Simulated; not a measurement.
A set of 12 reactions (isomerisation), with CCSD(T)/CBS values in kJ/mol:

```json
{"reaction": "`C=COC[SiH3]` → `C=C([SiH3])OC`", "ΔE": "-11.4"}
{"reaction": "`COCC[SiH3]` → `C[SiH](C)CO`", "ΔE": "-100.1"}
{"reaction": "`C=COC[SiH3]` → `C1CO[SiH2]C1`", "ΔE": "-229.7"}
{"reaction": "`C/C=C1\\N[SiH2]O1` → `C=CN([SiH3])C=O`", "ΔE": "55.7"}
{"reaction": "`CC1(N)CO1` → `C1COCN1`", "ΔE": "-13.7"}
{"reaction": "`CCNC=O` → `C=C(O)NC`", "ΔE": "83.6"}
{"reaction": "`F[SiH2]O[SiH](Cl)Cl` → `F[Si](Cl)(Cl)O[SiH3]`", "ΔE": "6.2"}
{"reaction": "`CC1(N)CO1` → `C=C(N)OC`", "ΔE": "-14.1"}
{"reaction": "`C=C[Te][GeH3]` → `C=[C]([GeH3])[TeH]`", "ΔE": "67.6"}
{"reaction": "`C=COC[SiH3]` → `OCC1C[SiH2]1`", "ΔE": "-3.6"}
{"reaction": "`C[NH][InH][Cl]` → `[CH3][In]([NH2])[Cl]`", "ΔE": "-73.3"}
{"reaction": "`C=C[SiH2]S[SiH3]` → `S[SiH]1C[SiH2]C1`", "ΔE": "-46.0"}
```

Gas-phase electronic energies from the program, PBE0-D4/def2-TZVP geometries. CCSD(T)/CBS adds triple-zeta CCSD(T) − MP2 to the extrapolated MP2 energy (def2 sets, frozen cores). DFT in def2-TZVPP. B3LYP here is the variant with VWN-RPA as its local correlation; programs differ in this. def2 core potentials past Kr. For Ge, In, Te outer-core shells are correlated without core-valence functions, which leaves a few kJ/mol of doubt a bond. Scalar relativity is left out up to krypton. Each species was taken in one conformer, which may not be the lowest.

Problem. Give the mean, mean absolute and largest difference (level minus CCSD(T)/CBS, kJ/mol) for: PBE-D4, r2SCAN-D4, ωB97M-V, PBE, r2SCAN, B3LYP, HF/def2-TZVPP, MP2/def2-TZVPP, SCS-MP2/def2-TZVPP, CCSD/def2-TZVPP, CCSD(T)/def2-TZVPP, MP2/def2-QZVPP, SCS-MP2/def2-QZVPP, HF/CBS(def2). (An estimate is asked.)

Solution. The program gave:
```tsv
level	mean	mean absolute	largest
PBE-D4	1.3	6.1	17.5
r2SCAN-D4	0.2	4.2	-11.2
ωB97M-V	0.1	2.4	-9.0
PBE	2.5	6.4	20.9
r2SCAN	0.4	4.2	-11.5
B3LYP	5.0	10.1	25.4
HF/def2-TZVPP	7.4	15.3	37.3
MP2/def2-TZVPP	-1.7	5.1	-11.5
SCS-MP2/def2-TZVPP	1.6	3.3	8.2
CCSD/def2-TZVPP	0.8	2.6	6.6
CCSD(T)/def2-TZVPP	0.5	2.9	-6.5
MP2/def2-QZVPP	-1.9	5.9	-13.6
SCS-MP2/def2-QZVPP	1.3	2.5	6.2
HF/CBS(def2)	7.5	15.2	37.4
```

The largest T1 diagnostic in the set is 0.015, for `C=CN([SiH3])C=O` (customary mark 0.02).

CCSD(T)/CBS is a level of theory with its own doubt, and the functionals carry their triple-zeta basis error, so these figures describe this set and don't rank the functionals.

Wall times of runs on species here (9 to 15 atoms): PBE-D4/def2-TZVPP single point (21 runs), 1.1 to 4.3 s each; r2SCAN-D4/def2-TZVPP single point (21 runs), 1.9 to 8 s each; B97M-V/def2-TZVPP single point (14 runs), 3.4 to 13 s each; MP2/def2-QZVPP single point (21 runs), 9 to 45 s each; PBE0-D4/def2-TZVP relaxation (21 runs), 14 s to 3.5 min each; CCSD(T)/def2-TZVPP single point (21 runs), 30 s to 18 min each. They ran on 4 threads of various AMD EPYC, Arm Neoverse and Intel Xeon processors (where recorded). Some hosts were shared with other jobs. The program was a development build.
